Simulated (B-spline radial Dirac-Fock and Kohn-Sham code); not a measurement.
# Form factor and incoherent scattering function of Np

System: atomic neptunium, configuration [Rn] 5f4 6d1 7s2.

The run's input, task.json:

```json
{"items": [{
  "Z": 93,
  "q": 0,
  "cfg": [[1, 0, 2], [2, 0, 2], [2, 1, 6], [3, 0, 2], [3, 1, 6], [3, 2, 10], [4, 0, 2], [4, 1, 6], [4, 2, 10], [4, 3, 14], [5, 0, 2], [5, 1, 6], [5, 2, 10], [5, 3, 4], [6, 0, 2], [6, 1, 6], [6, 2, 1], [7, 0, 2]],
  "A": 237,
  "rrms": 5.7436,
  "do": ["scatter"],
  "s": [0.0, 0.05, 0.1, 0.15, 0.2, 0.25, 0.3, 0.35, 0.4, 0.45, 0.5, 0.6, 0.7, 0.8, 0.9, 1.0, 1.1, 1.2, 1.4, 1.6, 1.8, 2.0, 2.5, 3.0, 3.5, 4.0, 5.0, 6.0],
  "pz": [0, 0.1, 0.2, 0.3, 0.4, 0.5, 0.6, 0.8, 1.0, 1.2, 1.4, 1.6, 1.8, 2.0, 2.5, 3.0, 4.0, 5.0, 7.0, 10.0, 15.0, 20.0, 30.0, 40.0, 60.0, 100.0],
  "hv_scatter": [1000, 2000, 5000, 8047.8, 10000, 17479.3, 20000, 30000, 50000, 100000, 200000, 500000, 1000000]
}]}
```

Run with: `python xray_run.py task.json out`

These are calculated numbers from a radial atomic solver; the model is relativistic Hartree-Fock (Dirac-Fock) wave functions, averaged over the configuration. f₀ is the Fourier transform of the spherical electron density, S the Waller-Hartree incoherent function, and s = sin θ/λ. The electron scattering factor follows from the Mott-Bethe formula f_e = 0.023934 Å⁻¹·(Z − f₀)/s².

| s (Å⁻¹) | f₀ | S | f_e (Å) | tabulated f₀ | tabulated S |
| --- | --- | --- | --- | --- | --- |
| 0 | 93.000 | 0.000 | – | 92.984 | 0.000 |
| 0.05 | 91.195 | 2.302 | 17.278 | 91.224 | 2.438 |
| 0.1 | 87.152 | 5.965 | 13.997 | 87.182 | 5.846 |
| 0.15 | 82.594 | 9.329 | 11.069 | 82.620 | 9.143 |
| 0.2 | 78.038 | 12.487 | 8.952 | 78.083 | 12.375 |
| 0.25 | 73.608 | 15.396 | 7.426 | 73.636 | 15.403 |
| 0.3 | 69.426 | 18.148 | 6.269 | 69.424 | 18.242 |
| 0.35 | 65.575 | 20.755 | 5.358 | 65.568 | 20.850 |
| 0.4 | 62.074 | 23.166 | 4.626 | 62.080 | 23.230 |
| 0.45 | 58.892 | 25.372 | 4.031 | 58.914 | 25.406 |
| 0.5 | 55.981 | 27.420 | 3.544 | 56.007 | 27.456 |
| 0.6 | 50.806 | 31.241 | 2.805 | 50.799 | 31.349 |
| 0.7 | 46.313 | 34.814 | 2.280 | 46.281 | 35.038 |
| 0.8 | 42.393 | 38.140 | 1.893 | 42.376 | 38.495 |
| 0.9 | 38.970 | 41.219 | 1.596 | 38.989 | 41.683 |
| 1 | 35.962 | 44.041 | 1.365 | 36.006 | 44.573 |
| 1.1 | 33.289 | 46.587 | 1.181 | 33.328 | 47.148 |
| 1.2 | 30.878 | 48.855 | 1.033 | 30.888 | 49.438 |
| 1.4 | 26.660 | 52.695 | 0.810 | 26.610 | 53.347 |
| 1.6 | 23.126 | 55.932 | 0.653 | 23.084 | 56.699 |
| 1.8 | 20.251 | 58.834 | 0.537 | 20.276 | 59.690 |
| 2 | 18.008 | 61.508 | 0.449 | 18.099 | 62.420 |
| 2.5 | 14.507 | 67.382 | 0.301 | 14.564 | 68.304 |
| 3 | 12.443 | 72.043 | 0.214 | 12.361 | 72.902 |
| 3.5 | 10.670 | 75.514 | 0.161 | 10.595 | 76.379 |
| 4 | 9.006 | 78.103 | 0.126 | 9.051 | 79.001 |
| 5 | 6.511 | 81.780 | 0.083 | 6.632 | 82.637 |
| 6 | 5.215 | 84.333 | 0.058 | 5.124 | 85.108 |

Tabulated f₀: the analytical fit of Waasmaier and Kirfel, Acta Cryst. A51, 416 (1995); tabulated S: Hubbell et al., J. Phys. Chem. Ref. Data 4, 471 (1975). These are calculations too.

f₀ starts at the number of electrons, 93, and has fallen to half at s ≈ 0.70 Å⁻¹. The sum of ⟨r²⟩ over the electrons is 107.1 bohr². It fixes the forward electron scattering factor, f_e(0) = (a₀/3)Σ⟨r²⟩ = 18.893 Å.
